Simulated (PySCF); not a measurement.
**Basis-set dependence of AlAt at CCSD**

PySCF, RHF reference; singlet, unpaired electrons none; De to Al + At without counterpoise correction. Frozen cores follow the default of each basis and core potential.

| basis | relativity | functions | Re (Å) | ωe (cm⁻¹) | De (eV) | frozen orbitals |
| --- | --- | --- | --- | --- | --- | --- |
| def2-SVP | scalar-relativistic core potentials | 44 | 2.650 | 294 | 3.34 | 9 |
| cc-pV(D+d)Z/cc-pVDZ-PP | scalar-relativistic core potentials | 46 | 2.660 | 293 | 3.28 | 9 |
| def2-SVPD | scalar-relativistic core potentials | 59 | 2.664 | 285 | 3.33 | 9 |

(1) How does each smaller set differ from the one with most functions, def2-SVPD?

Correlated steps freeze 9 core orbitals. Correlated levels converge slowly with the basis: in double zeta they bind strong bonds too weakly, by up to about 1 eV, and carry superposition errors of some tenths. These are scalar-relativistic numbers at best; spin–orbit coupling would shift them, the dissociation energy most. Where the molecule has an RHF reference, its open-shell atoms are computed with UHF.

Answers

(1) def2-SVP: -1.4 pm, +3.2 % in ωe, +0.01 eV in De; cc-pV(D+d)Z/cc-pVDZ-PP: -0.4 pm, +2.8 % in ωe, -0.05 eV in De. All at CCSD; the set with most functions is neither the basis-set limit nor always the best.
